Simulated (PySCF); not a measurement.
Electron correlation in Lr³⁺ (lawrencium, charge +3)

[Rn] 5f14, closed-shell 1S. All numbers are calculated (PySCF 2.14, the spin-free X2C one-electron Hamiltonian (Gaussian nucleus), in cc-pVDZ-X2C (9s8p6d4f1g, 100 functions)). Frozen: [Kr] 4d10 4f14; 40 electrons correlated.

| level | correlation energy (mhartree) |
| --- | --- |
| CCSD | -1095.3 |
| (T) | -20.79 |
| CCSD(T) | -1116.1 |

Diagnostics: T1 = 0.0057, D1 = 0.0130, largest double amplitude 0.018.

Q: Is a single reference adequate?

A: Yes, within this model without spin-orbit coupling: T1 lies below 0.03 and no double amplitude reaches 0.07.

This basis was not built for core-valence correlation, so the inner-shell part is incomplete.
